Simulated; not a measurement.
fac-MoBr3(THF)3 (C12H24Br3MoO3). Charge 0, multiplicity 4. Geometry r2SCAN-D4/def2-SVP, basis def2-TZVP.

```xyz
43

Br   -0.115   -2.393    2.676
Br   -1.861    1.022    2.897
Br   -3.158   -1.648    0.460
C    -0.435    2.257   -0.267
C    -1.175    3.347   -1.019
C    -2.604    3.127   -0.525
C    -2.721    1.612   -0.507
C    -0.427   -1.146   -1.963
C    -0.070   -2.289   -2.894
C    -0.550   -3.491   -2.082
C    -0.125   -3.129   -0.669
C     2.189   -0.329    0.673
C     3.431    0.226    1.343
C     2.984    0.264    2.805
C     1.550    0.756    2.700
Mo   -0.968   -0.569    1.138
O    -1.355    1.134   -0.260
O    -0.151   -1.662   -0.634
O     1.085    0.282    1.390
H     0.501    1.921   -0.739
H    -0.232    2.545    0.779
H    -0.779    4.349   -0.794
H    -1.107    3.185   -2.109
H    -2.714    3.519    0.500
H    -3.369    3.596   -1.162
H    -3.366    1.218    0.289
H    -3.038    1.189   -1.475
H     0.171   -0.232   -2.099
H    -1.500   -0.892   -2.020
H    -0.560   -2.194   -3.875
H     1.021   -2.335   -3.056
H    -1.649   -3.565   -2.131
H    -0.121   -4.449   -2.414
H    -0.800   -3.498    0.114
H     0.908   -3.437   -0.434
H     2.082   -0.070   -0.392
H     2.114   -1.424    0.790
H     4.315   -0.406    1.170
H     3.654    1.242    0.974
H     2.997   -0.753    3.231
H     3.603    0.917    3.439
H     0.876    0.348    3.465
H     1.467    1.856    2.692
```

```
run  HOMO (eV)  LUMO (eV)
  A      -5.53      -0.99
  B      -3.91      -2.10
  C      -4.40      -1.73
  D      -4.51      -1.77
```

In the def2 sets Mo takes a core potential; there is no spin–orbit coupling. Single mean-field runs in def2-TZVP are fitted with def2-universal-jkfit. Another isomer (quartet) lies 0.16 eV lower at PBE0-D4/def2-TZVP; other spin states weren't run for this one.

HOMO and LUMO are taken over both spins.

The runs used B97M-V, PBE, PBE0, r2SCAN. Estimate which is which.

A PBE0 (25 % exact exchange); B PBE (0 % exact exchange); C r2SCAN (0 % exact exchange); D B97M-V (0 % exact exchange). Exact exchange lowers occupied and raises empty levels; among semilocal functionals meta-GGAs tend to open the gap a little, and such runs are hard to tell apart. The gap grows from 1.81 eV (PBE) to 4.54 eV (PBE0).

Timing: 4 timed runs behind this (inputs of 43 atoms) took 8.5 to 14 s of wall time each, on one NVIDIA H100 GPU, with 4 threads of AMD EPYC 7R13. For example: PBE0-D4/def2-TZVP single point, 9 s; r2SCAN-D4/def2-TZVP single point, 10 s; B97M-V/def2-TZVP single point, 14 s. Launch command: `dft run in.yaml --threads 4 --pin off --events-out ev --progress --plain --max-ram 66560MiB --backend cuda --devices 0, --max-vram 37GiB`. Each time covers all that its run computed. The hosts and some GPUs were shared with other jobs. The program was a development build.
